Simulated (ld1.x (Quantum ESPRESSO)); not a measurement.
**PBE PAW dataset for Br (Z = 35), scalar-relativistic all-electron reference.**

ld1.x (Quantum ESPRESSO) 7.5 input, shortened:

```
&input
   title='Br', zed=35., rel=1, dft='PBE', iswitch=3,
   config='[Ar] 3d10 4s2 4p5'
 /
 &inputp
   pseudotype=3, lpaw=.true., tm=.true., lloc=-1, rcloc=1.05,
   nlcc=.true., new_core_ps=.true., rcore=0.75,
   which_augfun='BESSEL', rmatch_augfun=0.50
 /
6
4S  1  0   2.00   0.00  0.95  1.10  0.0
4S  1  0   0.00   3.40  0.95  1.10  0.0
4P  2  1   5.00   0.00  1.05  1.35  0.0
4P  2  1   0.00  -0.05  1.05  1.35  0.0
3D  3  2  10.00   0.00  0.60  0.70  0.0
3D  3  2   0.00  -2.10  0.60  0.70  0.0
 &test
   configts(1)='3d10 4s2 4p5'
 /
```

All-electron outer shells of the reference configuration (PBE, scalar-relativistic, ld1.x):

```csv
shell,level (eV),outermost node (bohr),outermost maximum (bohr)
3s,-238.08,0.23,0.48
3p,-173.49,0.21,0.48
3d,-66.72,–,0.43
4s,-20.13,0.67,1.41
4p,-7.86,0.70,1.66
```

Q: Is a potential produced?

A: No. ld1.x (Quantum ESPRESSO) 7.5 stopped with "run_pseudo: Errors in PS-KS equation": the pseudo-atom solver did not find the valence states with the expected number of nodes, which is the usual sign of a ghost state. Before that it printed "Warning: n=1, l=0 expected 0 nodes, found 1".

The run behind this lasted 0.83 s of wall time on one thread (processor not recorded).
